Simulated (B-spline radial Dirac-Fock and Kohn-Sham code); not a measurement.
**Neutral flerovium: differential elastic cross section for electrons at 156 eV**

Calculated with a radial B-spline solver, using relativistic (Dirac) partial waves in the static field of the Dirac-Fock atom with Furness-McCarthy exchange, without polarisation or absorption potentials. Below a few hundred eV the neglected polarisation potential matters, most of all at small angles.

Input of the calculation (task.json; shells as n, l, electrons):

```json
{"items": [{
  "Z": 114,
  "q": 0,
  "cfg": [[1, 0, 2], [2, 0, 2], [2, 1, 6], [3, 0, 2], [3, 1, 6], [3, 2, 10], [4, 0, 2], [4, 1, 6], [4, 2, 10], [4, 3, 14], [5, 0, 2], [5, 1, 6], [5, 2, 10], [5, 3, 14], [6, 0, 2], [6, 1, 6], [6, 2, 10], [7, 0, 2], [7, 1, 2]],
  "A": 290,
  "rrms": 6.1036,
  "do": "elastic",
  "energies": [[156.0, 0]],
  "theta": [0, 0.5, 1, 2, 4, 8, 12, 16, 24, 32, 45, 60, 75, 90, 105, 120, 135, 150, 165, 180]
}]}
```

Run with: `python xray2_run.py task.json out`

```
θ (°)  dσ/dΩ (a₀²/sr)  Sherman function
    0             132             0.000
  0.5             132             0.000
    1             131             0.001
    2             128             0.002
    4             115             0.004
    8            78.5             0.010
   12            46.3             0.022
   16            25.8             0.041
   24            8.27             0.100
   32            2.73             0.152
   45           0.116             0.164
   60           0.424            -0.046
   75           0.275            -0.563
   90           0.597            -0.458
  105           0.231            -0.552
  120           0.373             0.308
  135            1.08             0.194
  150          0.0108             0.629
  165            2.96            -0.065
  180            6.68             0.000
```

The total elastic cross section is 27.6 a₀², the first transport cross section 8.88 a₀² and the second, weighted with (3/2) sin²θ, 7.40 a₀². The mean deflection is ⟨1 − cos θ⟩ = 0.322, and 15 % of the collisions scatter beyond 90°.

On this grid of angles the cross section has minima near 45°, 75°, 105°, 150°, from interference among the few low partial waves with large phase shifts.
